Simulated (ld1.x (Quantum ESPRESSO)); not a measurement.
## Scattering properties, RRKJ potential for nickel (Ni)

| Item | Value |
| --- | --- |
| Element | Ni |
| Generator | ld1.x (Quantum ESPRESSO) 7.5 |
| Type | norm-conserving RRKJ (Kleinman–Bylander form) |
| Functional | PBEsol |
| Relativity | scalar-relativistic |
| Frozen core | [Ne] |
| Valence charge | 18 |
| Reference configuration | 3s2 3p6 3d8 4s0.5 4p0 (charge +1.5) |
| Partial waves | 3s (bound): rc 0.90 bohr; 3d (bound): rc 1.30 bohr; 3p (bound): rc 1.10 bohr |
| Local potential | the p channel |
| Core correction | none |
| rho0 | 0.01 |

Occupied shells without a wave of their own: 4s. They enter only through the test configuration that unscreens the potential.

The phase is arctan(r·u′/u) with u = r·R(r), unwrapped; energies in Ry, scanned from -11 to 5 Ry. A pole is an energy at which the radial function vanishes at the test radius. The pseudo phase is shifted by a multiple of π to meet the all-electron one at the reference energy, and phase errors are pseudo minus all-electron; the curves can meet again beyond the range given. Levels narrower than the energy grid can be missing from the lists of poles.

| channel | radius (bohr) | reference energy (Ry) | poles, all-electron | poles, pseudo | unbroken range about the reference energy with phases within 0.05 rad | phase error 1 Ry above the reference energy (rad) |
| --- | --- | --- | --- | --- | --- | --- |
| s | 1.40 | -9.19 | -8.50 | -8.50 | below 1.2 | -0.000 |
| p | 1.40 | -6.28 | -5.38 | -5.38 | below 2.8 | -0.000 |
| d | 1.40 | -1.69 | -0.31 | -0.28 | below 3.3 | +0.005 |

Phases in the p channel:

```json
{"E (Ry)": "-11.00", "all-electron": "1.285", "pseudo": "1.285"}
{"E (Ry)": "-10.52", "all-electron": "1.269", "pseudo": "1.269"}
{"E (Ry)": "-10.04", "all-electron": "1.250", "pseudo": "1.249"}
{"E (Ry)": "-9.56", "all-electron": "1.224", "pseudo": "1.224"}
{"E (Ry)": "-9.08", "all-electron": "1.189", "pseudo": "1.189"}
{"E (Ry)": "-8.60", "all-electron": "1.138", "pseudo": "1.137"}
{"E (Ry)": "-8.12", "all-electron": "1.054", "pseudo": "1.053"}
{"E (Ry)": "-7.64", "all-electron": "0.886", "pseudo": "0.885"}
{"E (Ry)": "-7.16", "all-electron": "0.431", "pseudo": "0.429"}
{"E (Ry)": "-6.68", "all-electron": "-0.667", "pseudo": "-0.668"}
{"E (Ry)": "-6.20", "all-electron": "-1.281", "pseudo": "-1.281"}
{"E (Ry)": "-5.72", "all-electron": "-1.492", "pseudo": "-1.493"}
{"E (Ry)": "-5.24", "all-electron": "-1.594", "pseudo": "-1.594"}
{"E (Ry)": "-4.76", "all-electron": "-1.655", "pseudo": "-1.655"}
{"E (Ry)": "-4.28", "all-electron": "-1.698", "pseudo": "-1.699"}
{"E (Ry)": "-3.80", "all-electron": "-1.732", "pseudo": "-1.733"}
{"E (Ry)": "-3.32", "all-electron": "-1.761", "pseudo": "-1.762"}
{"E (Ry)": "-2.84", "all-electron": "-1.787", "pseudo": "-1.789"}
{"E (Ry)": "-2.36", "all-electron": "-1.812", "pseudo": "-1.814"}
{"E (Ry)": "-1.88", "all-electron": "-1.837", "pseudo": "-1.840"}
{"E (Ry)": "-1.40", "all-electron": "-1.863", "pseudo": "-1.867"}
{"E (Ry)": "-0.92", "all-electron": "-1.891", "pseudo": "-1.896"}
{"E (Ry)": "-0.44", "all-electron": "-1.922", "pseudo": "-1.929"}
{"E (Ry)": "0.04", "all-electron": "-1.958", "pseudo": "-1.966"}
{"E (Ry)": "0.52", "all-electron": "-1.999", "pseudo": "-2.009"}
{"E (Ry)": "1.00", "all-electron": "-2.047", "pseudo": "-2.062"}
{"E (Ry)": "1.48", "all-electron": "-2.107", "pseudo": "-2.127"}
{"E (Ry)": "1.96", "all-electron": "-2.183", "pseudo": "-2.209"}
{"E (Ry)": "2.44", "all-electron": "-2.280", "pseudo": "-2.318"}
{"E (Ry)": "2.92", "all-electron": "-2.408", "pseudo": "-2.464"}
{"E (Ry)": "3.40", "all-electron": "-2.579", "pseudo": "-2.661"}
{"E (Ry)": "3.88", "all-electron": "-2.806", "pseudo": "-2.919"}
{"E (Ry)": "4.36", "all-electron": "-3.086", "pseudo": "-3.224"}
{"E (Ry)": "4.84", "all-electron": "-3.388", "pseudo": "-3.529"}
```

The calculation behind this took 4.6 s on one thread (processor not recorded).
